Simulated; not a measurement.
Consider the redistribution: `[BH2][Zn][OH]` + `C[O][GaH][OH]` → `[BH2][GaH][OH]` + `C[O][Zn][OH]`.

Calculated with an electronic-structure code (gas phase, PBE0-D4/def2-TZVP geometries, no zero-point term in ΔE). CCSD(T)/CBS is the MP2 limit (def2-TZVPP, def2-QZVPP) plus CCSD(T) − MP2 in def2-TZVPP, frozen cores. For Ga outer-core shells are correlated without core-valence functions, which leaves a few kJ/mol of doubt a bond. Scalar relativity is left out up to krypton. Each species was taken in one conformer, which may not be the lowest.

| species | CCSD(T)/CBS(def2) energy (Eh) |
| --- | --- |
| `[BH2][Zn][OH]` | -1880.12839 |
| `C[O][GaH][OH]` | -2115.38867 |
| `[BH2][GaH][OH]` | -2026.29567 |
| `C[O][Zn][OH]` | -1969.20515 |

Q: Work out ΔE.

A: ΔE = (-2026.29567) + (-1969.20515) − (-1880.12839) − (-2115.38867) = 0.01624 Eh = +0.44 eV.

Largest T1 diagnostic among the species: 0.017.

In def2-TZVPP, CCSD(T) changes the Hartree–Fock value by +0.04 eV (the triples alone add +0.02 eV) and MP2 changes it by +0.08 eV. At CCSD(T), def2-SVP lies +0.10 eV from the extrapolated value and def2-TZVPP +0.05 eV.

Wall times of runs on species here: PBE0-D4/def2-TZVP vibrational analysis (4 runs), 55 s to 2.4 min each. They ran on 2 to 4 threads of various AMD EPYC and Arm Neoverse processors, plus one NVIDIA H100 GPU for one of the runs. Shared hosts and GPUs; development build.
